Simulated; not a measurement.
The numbers below are computed, except where a source is named.
Exchange energies: the exact (Fock) value of the Kohn-Sham orbitals and density-functional approximations, in hartree. Species: Cm+ [Rn] 5f7 7s2; Li [He] 2s1; Mc [Rn] 5f14 6d10 7s2 7p3. Level of theory: non-relativistic Kohn-Sham, exchange-only B88, spin-polarised, spherical densities, point nucleus (a radial shooting solver on a logarithmic mesh with Libxc functionals). Every spin shell is full or empty, so the densities are truly spherical. Functionals are evaluated on that one density, not self-consistently.

functional,Cm+,Li,Mc
exact,-462.150,-1.76993,-620.405
LDA,-445.96,-1.5307,-600.20
PBEsol,-454.44,-1.6723,-610.57
revPBE,-460.96,-1.7753,-618.55
RPBE,-461.09,-1.7808,-618.70
PW86,-460.09,-1.7824,-617.08
WC,-459.50,-1.7136,-616.89
G96,-464.34,-1.7709,-623.16
revTPSS,-458.04,-1.7762,-614.81
SCAN,-462.18,-1.7729,-619.93
r2SCAN,-461.10,-1.7725,-618.61
MS2,-459.03,-1.7810,-615.97
TASK,-454.24,-1.7577,-610.42
MVS,-462.29,-1.7723,-620.34

Time and hardware: 3 timed runs behind this took 0.08 to 0.4 s of wall time each, on one thread (processor not recorded).
